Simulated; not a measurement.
Rf4+, 100 electrons, occupied as [Hg] 5f14 6p5.75 7s0.25 (fractional occupations, a model configuration). Method: scalar-relativistic Kohn-Sham, PBEsol, spin-polarised, spherical densities, finite nucleus; open shells are filled with parallel spins first (spin-orbit coupling, left out, can overturn this in heavy ions); Fermi nuclear charge, rms radius 5.95 fm (estimated from 0.836 A^(1/3) + 0.57 fm); computed with a radial shooting solver on a logarithmic mesh with Libxc functionals.

Normalised radial functions P(r) = r R(r), r in bohr:

```
   r/bohr * 6s up, o 6p down (the largest magnitude, 1.07, reaches the edge; | marks zero, & curves that meet)
0.0005641                             o *
0.0007706                             o *
 0.001044                             o  *
 0.001427                             o  *
 0.001934                             o   *
 0.002642                             o   *
 0.003609                             |o  *
 0.004891                             |o  *
 0.006682                             | o*
 0.009056                             | &
  0.01237                             *  o
  0.01677                          *  |   o
  0.02291                        *    |    o
  0.03104                       *     |   o
  0.04241                          *  | o
  0.05748                           o | *
  0.07853                       o     |       *
   0.1064                       o     |     *
   0.1454                          *  |o
   0.1986                  *          |       o
   0.2692                         *   |      o
   0.3678                       o     |            *
   0.4984                o            |            *
   0.6809                    *      o |
   0.9228  *                          |                o
    1.261    *                        |                        o
    1.709                *            |                   o
    2.334                         *   |        o
    3.163                            *| o
    4.322                             &
    5.857                             &
    8.002                             &
```

6s up: eigenvalue -117.44 eV, 5 radial nodes at r = 0.0121, 0.0515, 0.133, 0.290, 0.613 bohr, <r> = 1.14 bohr, 90 % of the charge inside 1.61 bohr. 6p down: eigenvalue -72.536 eV, 4 radial nodes at r = 0.0504, 0.143, 0.322, 0.707 bohr, <r> = 1.42 bohr, 90 % of the charge inside 2.03 bohr.

Run time: the calculation behind this took 0.41 s of wall time on one thread (processor not recorded).
